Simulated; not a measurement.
Reaction (ligand exchange at the Si–C bond): `O[SiH](O)/C=C\[SiH2]Cl` + `[SH][GeH3]` → `Cl[SiH2][S][GeH3]` + `C=C[SiH](O)O`

Isolated molecules relaxed with PBE0-D4/def2-TZVP; ΔE leaves out vibrations. CCSD(T)/CBS is the MP2 limit (def2-TZVPP, def2-QZVPP) plus CCSD(T) − MP2 in def2-TZVPP, frozen cores. Functionals use def2-TZVPP. B3LYP here is the variant with VWN-RPA as its local correlation; programs differ in this. For Ge outer-core shells are correlated without core-valence functions, which leaves a few kJ/mol of doubt a bond. Scalar relativity is left out up to krypton. Each species was taken in one conformer, which may not be the lowest.

```csv
level,ΔE (kcal/mol),difference from CCSD(T)/CBS
PBE-D4,-14.4,0.9
r2SCAN-D4,-14.9,0.4
PBE0-D4,-14.8,0.5
B3LYP-D4,-13.9,1.4
ωB97X-V,-14.2,1.1
ωB97M-V,-14.0,1.3
B2PLYP,-14.8,0.5
PBE,-14.9,0.4
r2SCAN,-15.1,0.2
PBE0,-15.2,0.1
B3LYP,-14.6,0.7
HF/def2-TZVPP,-15.8,-0.5
MP2/def2-TZVPP,-15.5,-0.2
SCS-MP2/def2-TZVPP,-15.1,0.2
CCSD/def2-TZVPP,-14.3,1.0
CCSD(T)/def2-TZVPP,-14.3,1.0
HF/def2-QZVPP,-15.8,-0.5
MP2/def2-QZVPP,-16.1,-0.8
SCS-MP2/def2-QZVPP,-15.6,-0.3
HF/CBS(def2),-15.8,-0.5
MP2/CBS(def2),-16.5,-1.2
CCSD/CBS(def2),-15.4,-0.1
CCSD(T)/CBS,-15.3,0
```

Largest T1 diagnostic among the species: 0.012.

CCSD(T)/CBS has its own doubt, a few kJ/mol and more with outer-core shells, so smaller differences from it don't rank the levels.

Wall-clock times of runs on species here (6 to 14 atoms): PBE-D4/def2-TZVPP single point (4 runs), 1.5 to 3.8 s each on 2 to 4 threads, plus one NVIDIA H100 GPU for one of the runs; PBE0-D4/def2-TZVP vibrational analysis (3 runs), 33 s to 2.1 min each on 2 to 4 threads. They ran on AMD EPYC 7R13 or Arm Neoverse V2 (where recorded). Some hosts and some GPUs were shared with other jobs. The program was a development build.
